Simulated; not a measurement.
Species: BClF, SMILES `F[B-]Cl` (charge -1, multiplicity 1).

Give a relaxed geometry from B3LYP-D3(BJ)/def2-TZVPD run with an electronic-structure code.

This is not unique; one that fits is the end point of this relaxation (other conformers can exist; outside a Z-matrix the atoms follow the SMILES, hydrogens last).
Z-matrix (Å, degrees):
```
B
F 1 1.3352
Cl 1 2.1116 2 101.94
```
